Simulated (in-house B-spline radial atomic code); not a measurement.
Orbital energies and mean radii along the 45-electron series, configuration 1s2 2s2 2p6 3s2 3p6 3d10 4s2 4p6 4d3/2(4) 4d5/2(5). The effective charge is n√(-2ε), a non-relativistic measure. Computed with a B-spline radial code for spherical atoms: Dirac-Hartree-Fock, jj configuration that fills j = l - 1/2 first, finite nuclei.

For ions that NIST doesn't list, the configuration is carried over from the isoelectronic series.

| ion | Z | energy of 4s1/2 (Eh) | mean radius of 4s1/2 (bohr) | energy of 4d5/2 (Eh) | mean radius of 4d5/2 (bohr) | energy of 4p1/2 (Eh) | mean radius of 4p1/2 (bohr) | effective charge of 4s1/2 |
| --- | --- | --- | --- | --- | --- | --- | --- | --- |
| Hs63+ | 108 | -214.64 | 0.23162 | -162.93 | 0.255 | -206.45 | 0.22645 | 82.875 |
| Mt64+ | 109 | -221.3 | 0.22801 | -167.57 | 0.25179 | -212.99 | 0.22277 | 84.153 |
| Ds65+ | 110 | -228.13 | 0.22445 | -172.27 | 0.24865 | -219.69 | 0.21916 | 85.44 |
| Rg66+ | 111 | ? | ? | ? | ? | ? | ? | ? |
| Cn67+ | 112 | -242.24 | 0.21752 | -181.87 | 0.24261 | -233.56 | 0.2121 | 88.044 |
| Fl69+ | 114 | -257.01 | 0.21082 | -191.72 | 0.23684 | -248.12 | 0.20526 | 90.688 |
| Mc70+ | 115 | ? | ? | ? | ? | ? | ? | ? |
| Lv71+ | 116 | ? | ? | ? | ? | ? | ? | ? |
| Ts72+ | 117 | -280.47 | 0.20114 | -206.99 | 0.22867 | -271.33 | 0.19536 | 94.737 |
| Og73+ | 118 | -288.67 | 0.198 | -212.2 | 0.22607 | -279.46 | 0.19214 | 96.111 |

Question: Fill in the row of Rg66+.

Answer: energy of 4s1/2 (Eh): -235.11; mean radius of 4s1/2 (bohr): 0.22096; energy of 4d5/2 (Eh): -177.04; mean radius of 4d5/2 (bohr): 0.24559; energy of 4p1/2 (Eh): -226.54; mean radius of 4p1/2 (bohr): 0.2156; effective charge of 4s1/2: 86.738.

Question: Fill in the row of Mc70+.

Answer: energy of 4s1/2 (Eh): -264.65; mean radius of 4s1/2 (bohr): 0.20754; energy of 4d5/2 (Eh): -196.75; mean radius of 4d5/2 (bohr): 0.23405; energy of 4p1/2 (Eh): -255.66; mean radius of 4p1/2 (bohr): 0.20192; effective charge of 4s1/2: 92.027.

Question: Fill in the row of Lv71+.

Answer: energy of 4s1/2 (Eh): -272.47; mean radius of 4s1/2 (bohr): 0.20432; energy of 4d5/2 (Eh): -201.83; mean radius of 4d5/2 (bohr): 0.23133; energy of 4p1/2 (Eh): -263.4; mean radius of 4p1/2 (bohr): 0.19862; effective charge of 4s1/2: 93.376.

Question: How does the screening of 4s1/2 change?

Answer: Z less the effective charge goes from 25.12 at Z = 108 to 21.89 at Z = 118.

Timing: 10 timed runs behind this took 0.35 to 0.56 s of wall time each (median 0.54 s), on one thread (processor not recorded).
